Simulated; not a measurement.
Q: The astatine ion At2+ is in [Hg] 6p3. Method: scalar-relativistic Kohn-Sham, BLYP, spin-polarised, spherical densities, finite nucleus; Fermi nuclear charge, rms radius of each element as measured or else 0.836 A^(1/3) + 0.57 fm; computed with a radial shooting solver on a logarithmic mesh with Libxc functionals. Open shells are filled with parallel spins first. One electron is removed from 5p, 5d, 6s, 6p in turn, with full relaxation. Which removal costs least, and what does each cost?

A: 6p 28.233 eV; 6s 41.287 eV; 5d 65.772 eV; 5p 144.30 eV. The 6p electron leaves first.

Run times: 5 timed runs behind this took 0.22 to 0.23 s of wall time each (median 0.22 s), on one thread (processor not recorded).
